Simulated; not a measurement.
Bh17+, 90 electrons, occupied as [Xe] 4f14 5d10 5f(5/2: 6, 7/2: 3) 6s1 6p(1/2: 2, 3/2: 0) (not the ground configuration). Method: Dirac Kohn-Sham, BLYP, spin-unpolarised, spherical densities, finite nucleus; Fermi nuclear charge, rms radius 5.97 fm (estimated from 0.836 A^(1/3) + 0.57 fm); computed with a radial shooting solver on a logarithmic mesh with Libxc functionals.

Unscreened Slater integrals over Kohn-Sham orbitals (hartree). Large and small components are both included. Empty in this configuration: 6p3/2.

integral           value
F0(5f7/2,5f7/2)   1.2236
F2(5f7/2,5f7/2)  0.63445
F4(5f7/2,5f7/2)  0.42785
F6(5f7/2,5f7/2)  0.32000
F0(5f7/2,5f5/2)   1.2334
F2(5f7/2,5f5/2)  0.63885
F4(5f7/2,5f5/2)  0.43068
G2(5f7/2,5f5/2)  0.63705
G4(5f7/2,5f5/2)  0.42966
G6(5f7/2,5f5/2)  0.32134
F0(5f7/2,6p1/2)   1.0089
G4(5f7/2,6p1/2)  0.21275
F0(5f7/2,6s1/2)   1.0408
G3(5f7/2,6s1/2)  0.26822
F0(5f7/2,6p3/2)  0.91922
F2(5f7/2,6p3/2)  0.38640
G2(5f7/2,6p3/2)  0.16357
G4(5f7/2,6p3/2)  0.13900
F0(5f5/2,5f5/2)   1.2436
F2(5f5/2,5f5/2)  0.64378
F4(5f5/2,5f5/2)  0.43401
F0(5f5/2,6p1/2)   1.0135
G2(5f5/2,6p1/2)  0.25996
F0(5f5/2,6s1/2)   1.0458
G3(5f5/2,6s1/2)  0.25964
F0(5f5/2,6p3/2)  0.92266
F2(5f5/2,6p3/2)  0.38248
G2(5f5/2,6p3/2)  0.15639
G4(5f5/2,6p3/2)  0.13400
F0(6p1/2,6p1/2)  0.90252
F0(6p1/2,6s1/2)  0.92222
G1(6p1/2,6s1/2)  0.64387
F0(6p1/2,6p3/2)  0.84180
G2(6p1/2,6p3/2)  0.41059
F0(6s1/2,6s1/2)  0.94386
F0(6s1/2,6p3/2)  0.85622
G1(6s1/2,6p3/2)  0.49206
F0(6p3/2,6p3/2)  0.79648
F2(6p3/2,6p3/2)  0.43863

Run time: the run behind this took 0.14 s of wall time on one thread (processor not recorded).
